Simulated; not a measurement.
`FBSCF` at its PBE0-D4/def2-TZVP geometry, where that method's forces vanish. The species carries charge 0 and has multiplicity 1.

```xyz
8

F    -1.6858   -0.0946    0.8315
B    -1.3977    0.7048   -0.1827
S     0.2504    0.7800   -0.8808
C     1.1339   -0.4536    0.1019
F     1.0333   -1.6997   -0.4552
H    -2.2443    1.4098   -0.6417
H     2.1849   -0.1612    0.1155
H     0.7254   -0.4856    1.1115
```

**Question.** What forces (eV/Å) does r2SCAN-D4/def2-TZVPP give on these atoms? (An estimate is asked.)

**Answer.** The calculation gave: 
```
F1  -0.021 -0.112  0.127
B2  -0.062  0.124 -0.119
S3  -0.026  0.148 -0.147
C4   0.139  0.189  0.266
F5  -0.037 -0.323 -0.141
H6   0.015 -0.019  0.015
H7  -0.001 -0.005 -0.004
H8  -0.007 -0.002  0.002
```

Wall times of runs on this molecule (8 atoms): PBE0-D4/def2-TZVPP single point, 3.8 s; PBE0-D4/def2-TZVP vibrational analysis, 2.3 min. They ran on 2 threads of Arm Neoverse V1. The hosts were shared, so the times are rough. The program was a development build.
